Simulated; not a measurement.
One start relaxed at several levels (unnamed code in def2-TZVP; correlated levels with the program's default frozen cores; the program runs unrestricted): H2OSi, multiplicity 3.

```xyz
4

Si    -0.0237     0.0280    -0.0030
O      1.3800    -0.5771     0.1766
H     -0.1785     1.2835    -0.7089
H     -1.1777    -0.7344     0.5353
```
Charge 0, spin multiplicity 3.

MP2 started from a stationary point reached with r2SCANh/def2-TZVP; CCSD(T) started from a stationary point reached with r2SCANh/def2-TZVP. Bonds are judged by distance (1.2 times the sum of covalent radii, 1.32 for bridging hydrogen, 1.5 where pieces are held stiffly; atoms across a flat four-ring of two O, N, S or halogen bridges, and doubly bridged s-block atoms, are not joined).

The multiplicity alone is fixed; the levels may sit in different spatial states.

```json
[
 {"level": "r2SCANh", "first stationary point": "minimum", "lowering from it (kcal/mol)": "0.0", "final structure": "same bonds", "point group": "Cs", "O–Si bonds (Å)": "1.655", "Si–H bonds (Å)": "1.500", "lowest mode (cm⁻¹)": "436", "rough cost (core-s, shared machine)": "80"},
 {"level": "CAM-B3LYP", "first stationary point": "minimum", "lowering from it (kcal/mol)": "0.0", "final structure": "same bonds", "point group": "Cs", "O–Si bonds (Å)": "1.659", "Si–H bonds (Å)": "1.494", "lowest mode (cm⁻¹)": "466", "rough cost (core-s, shared machine)": "80"},
 {"level": "MP2", "first stationary point": "minimum", "lowering from it (kcal/mol)": "0.0", "final structure": "same bonds", "point group": "Cs", "O–Si bonds (Å)": "1.681", "Si–H bonds (Å)": "1.484", "lowest mode (cm⁻¹)": "526", "rough cost (core-s, shared machine)": "70 (from a pre-relaxed start)"},
 {"level": "CCSD(T)", "first stationary point": "minimum", "lowering from it (kcal/mol)": "0.0", "final structure": "same bonds", "point group": "Cs", "O–Si bonds (Å)": "1.673", "Si–H bonds (Å)": "1.494", "lowest mode (cm⁻¹)": "479", "rough cost (core-s, shared machine)": "1000 (from a pre-relaxed start)"}
]
```

r2SCANh: At this level the state lies 52.5 kcal/mol above the end found at multiplicity 1.
r2SCANh, CAM-B3LYP: At the end point <S²> = 2.01.
CAM-B3LYP: At this level the state lies 57.5 kcal/mol above the end found at multiplicity 1.
MP2: At this level the state lies 71.6 kcal/mol above the end found at multiplicity 1.
MP2, CCSD(T): At the end point <S²> of the reference = 2.01.
CCSD(T): At this level the state lies 61.6 kcal/mol above the end found at multiplicity 1.
